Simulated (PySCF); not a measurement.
HSb (SMILES [SbH]), triplet, geometry from GFN2-xTB; PySCF with SCAN/3-21G (all electrons, no relativity).

A correct input:

PySCF was given this input:
```python
from pyscf import gto, scf, dft

mol = gto.Mole()
mol.atom = '''
    Sb   -0.00000000   -0.00000000   -0.03385819
    H     0.00000000    0.00000000    1.72676754
'''
mol.basis = '3-21g'
mol.spin = 2
mol.verbose = 4
mol.build()

mf = dft.UKS(mol)
mf.xc = 'scan'
mf.kernel()
```

It converges to -6289.15885 Eh.

Edit:
```diff
-mf = dft.UKS(mol)
+mf = dft.RKS(mol)
 mf.xc = 'scan'
```

Question: What happens when this is run?

Answer: A restricted method was typed for an open shell. The run ends without an error, but with the result of another method (restricted open-shell): -6289.15787 Eh against -6289.15885 Eh for the correct input (0.615 kcal/mol).

Edit:
```diff
 mol.atom = '''
-    Sb   -0.00000000   -0.00000000   -0.03385819
+Sb   -0,00000000   -0.00000000   -0.03385819
```

Question: What does the program do after this edit?

Answer: A coordinate of atom 1 has a decimal comma. The run ends without an error, but with the wrong result: -6289.15861 Eh against -6289.15885 Eh for the correct input (0.150 kcal/mol). Signs: nuclear repulsion 15.63 Eh in place of 15.33 Eh.

Edit:
```diff
 mol.atom = '''
-    Sb   -0.00000000   -0.00000000   -0.03385819
+Sb   -0.00000000   -0.00000000
```

Question: Predict the outcome of the edited job.

Answer: The z coordinate of atom 1 was lost. The program stops before any SCF cycle: `ValueError: Zmatrix format error at L1 H     0.00000000    0.00000000    1.72676754`.
